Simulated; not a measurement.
Values are calculated unless marked as measured or tabulated.
Species: Ds36+. Configuration: [Kr] 4d10 4f14 5s2 5p(1/2: 1, 3/2: 4) 5d(3/2: 4, 5/2: 3) (not the ground configuration). Code: a radial shooting solver on a logarithmic mesh with Libxc functionals. Model: Dirac Kohn-Sham, relativistic LDA (MacDonald-Vosko exchange, VWN5 correlation), spin-unpolarised, spherical densities, finite nucleus; Fermi nuclear charge, rms radius 6.05 fm (estimated from 0.836 A^(1/3) + 0.57 fm).

Normalised radial functions P(r) = r R(r) (large component), r in bohr:

| r | 5p3/2 |
|---|---|
| 0.0007654 | 0.0045 |
| 0.0009966 | 0.0072 |
| 0.001298 | 0.0114 |
| 0.001676 | 0.0179 |
| 0.002183 | 0.0282 |
| 0.002842 | 0.0440 |
| 0.003701 | 0.0680 |
| 0.004781 | 0.1021 |
| 0.006225 | 0.1522 |
| 0.008106 | 0.2208 |
| 0.01047 | 0.3059 |
| 0.01363 | 0.4076 |
| 0.01775 | 0.5059 |
| 0.02293 | 0.5638 |
| 0.02986 | 0.5305 |
| 0.03889 | 0.3428 |
| 0.05063 | -0.0202 |
| 0.06541 | -0.4556 |
| 0.08517 | -0.7525 |
| 0.1109 | -0.5897 |
| 0.1433 | 0.0860 |
| 0.1865 | 0.8806 |
| 0.2429 | 0.9741 |
| 0.3138 | 0.0563 |
| 0.4086 | -1.2278 |
| 0.532 | -1.7092 |
| 0.6927 | -1.1646 |
| 0.8948 | -0.4398 |
| 1.165 | -0.0796 |
| 1.517 | -0.0060 |

5p3/2: eigenvalue -1425.5 eV, 3 radial nodes at r = 0.0500, 0.140, 0.317 bohr, <r> = 0.522 bohr, 90 % of the charge inside 0.730 bohr.

Time and hardware: the run behind this took 0.11 s (wall time) on one thread (processor not recorded).
